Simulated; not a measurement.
The numbers below are computed, except where a source is named.
F4+, configuration [He] 2s1 2p2 (not the ground configuration). Code: a radial shooting solver on a logarithmic mesh with Libxc functionals. Model: Dirac Kohn-Sham, PBE, spin-unpolarised, spherical densities, finite nucleus; open shells are shared between the two j in proportion to 2j + 1; Fermi nuclear charge, rms radius 2.8976 fm.

Radial electron density D(r) = 4 pi r^2 rho(r):

```
   r/bohr * D(r) (the largest magnitude, 9.57, reaches the edge; | marks zero)
 0.007483 | *
 0.008303 | *
  0.00914 | *
  0.01006 |  *
  0.01116 |  *
  0.01229 |   *
  0.01363 |    *
  0.01501 |     *
  0.01652 |      *
  0.01833 |       *
  0.02018 |        *
  0.02239 |          *
  0.02465 |            *
  0.02713 |              *
   0.0301 |                *
  0.03314 |                   *
  0.03677 |                      *
  0.04047 |                         *
  0.04455 |                            *
  0.04943 |                               *
  0.05441 |                                   *
  0.06038 |                                       *
  0.06646 |                                          *
  0.07316 |                                              *
  0.08118 |                                                 *
  0.08936 |                                                   *
  0.09915 |                                                     *
   0.1091 |                                                      *
   0.1201 |                                                      *
   0.1333 |                                                     *
   0.1467 |                                                   *
   0.1615 |                                                *
   0.1792 |                                            *
   0.1973 |                                        *
   0.2189 |                                   *
    0.241 |                              *
   0.2652 |                          *
   0.2943 |                      *
    0.324 |                    *
   0.3595 |                  *
   0.3957 |                  *
   0.4356 |                  *
   0.4833 |                   *
    0.532 |                    *
   0.5903 |                    *
   0.6498 |                    *
   0.7153 |                    *
   0.7936 |                  *
   0.8736 |                *
   0.9694 |             *
    1.067 |          *
    1.175 |       *
    1.303 |     *
    1.435 |   *
    1.592 | *
    1.752 |*
    1.929 |*
     2.14 *
    2.356 *
    2.614 *
    2.877 *
```

D(r) has 2 maxima, at r = 0.115, 0.629 bohr, and minima at 0.399 bohr, inside which lie 2.26 electrons.

Run time: the run behind this needed 0.04 s (wall time) on one thread (processor not recorded).
